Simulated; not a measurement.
Results of a calculation; reference values are marked as such.
Isoelectronic series with 18 electrons, all held in the configuration [Ar], which need not be the ground one along the series. Code: a radial shooting solver on a logarithmic mesh with Libxc functionals. Model: scalar-relativistic Kohn-Sham, SCAN, spin-polarised, spherical densities, finite nucleus; meta-GGA in the generalised Kohn-Sham scheme; Fermi nuclear charge, rms radius of each element as measured or else 0.836 A^(1/3) + 0.57 fm. Total energies (hartree) and orbital eigenvalues (eV):

ion,E (hartree),3p,3s,2p
Hg62+,-15426.3665,-7029.819,-7624.066,-17482.46
Tl63+,-15868.2342,-7250.443,-7873.669,-18004.80
Pb64+,-16318.0369,-7474.826,-8128.441,-18535.72
Bi65+,-16775.9237,-7702.989,-8388.485,-19075.25
Po66+,-17241.9662,-7934.958,-8653.873,-19623.45
At67+,-17716.4753,-8170.751,-8924.789,-20180.38
Rn68+,-18199.0327,-8410.403,-9201.080,-20746.11
Fr69+,-18690.5326,-8653.926,-9483.206,-21320.65
Ra70+,-19190.7200,-8901.352,-9771.094,-21904.09
Ac71+,-19700.0550,-9152.701,-10065.01,-22496.47
Th72+,-20217.8903,-9408.011,-10364.69,-23097.88
Pa73+,-20745.6729,-9667.291,-10670.89,-23708.32
U74+,-21281.8682,-9930.591,-10982.90,-24327.94
Np75+,-21828.8147,-10197.91,-11301.94,-24956.69
Pu76+,-22384.2456,-10469.31,-11626.92,-25594.76
Am77+,-22950.3089,-10744.79,-11958.99,-26242.11
Cm78+,-23527.1645,-11024.38,-12298.29,-26898.80
Bk79+,-24113.8930,-11308.12,-12644.42,-27564.96
Cf80+,-24711.0226,-11596.06,-12997.71,-28240.65
Es81+,-25319.1412,-11888.19,-13358.52,-28925.90
Fm82+,-25938.0913,-12184.58,-13726.85,-29620.82
Md83+,-26568.6190,-12485.23,-14103.17,-30325.44
No84+,-27210.7622,-12790.20,-14487.56,-31039.85

Timing: 23 timed runs behind this took 0.07 to 0.08 s of wall time each (median 0.07 s), on one thread (processor not recorded).
